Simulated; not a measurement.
Abstraction of F: B(CH3)2F + C2HF4O → B(CH3)2 + C2HF5O

Species: B(CH3)2F, singlet; C2HF4O `F[C](F)OC(F)F`, doublet; B(CH3)2, doublet; C2HF5O ((difluoromethoxy)(trifluoro)methane) `FC(F)OC(F)(F)F`, singlet. A radical takes F: the energy is the difference in strength between the B–F bond broken and the C–F bond made.

Shapes, held fixed at every level: PBE0-D4/def2-TZVP. Flexible molecules stand in one conformer, not always the lowest. Programs: an electronic-structure code. Electronic energies: no zero-point or thermal term.

| level | kind | ΔE (kJ/mol) | less CCSD(T)/CBS estimate | core time (sum over the molecules) |
| --- | --- | --- | --- | --- |
| HF/def2-TZVPP | Hartree–Fock | +182.9 | +4.6 | – |
| PBE-D4/def2-TZVPP | GGA | +178.7 | +0.4 | 39 s |
| B3LYP-D4/def2-TZVPP | global hybrid | +187.6 | +9.3 | 67 s |
| PBE0-D4/def2-TZVPP | global hybrid | +174.9 | -3.4 | 47 s |
| wB97M-V/def2-TZVPP | range-separated hybrid | +177.1 | -1.2 | 2.5 min |
| wB97X-V/def2-TZVPP | range-separated hybrid | +177.8 | -0.5 | 1.7 min |
| CCSD(T)/CBS estimate | coupled cluster or CI | +178.3 | 0.0 | 6.9 min |

The highest level, CCSD(T)/CBS estimate, gives ΔE = +178.3 kJ/mol; the levels span +174.9 to +187.6. The column of differences is taken from that level and isn't an error. No measured value is set beside it here. Open shells run unrestricted. The CBS estimate extrapolates MP2 from def2-TZVPP and def2-QZVPP and adds CCSD(T) − MP2 in the triple-zeta set, cores frozen. Core time is wall time times threads, on shared x86 and Arm servers, and rough.

Timing: 26 of the runs behind this (inputs of 8 to 10 atoms) took 1.2 s to 2 min of wall time each (median 10 s), on 2 to 4 threads of AMD EPYC 7R13 or Arm Neoverse V2 (where recorded), plus one NVIDIA H100 GPU for 3 of the runs. Some hosts and some GPUs were shared, and the program was a development build.
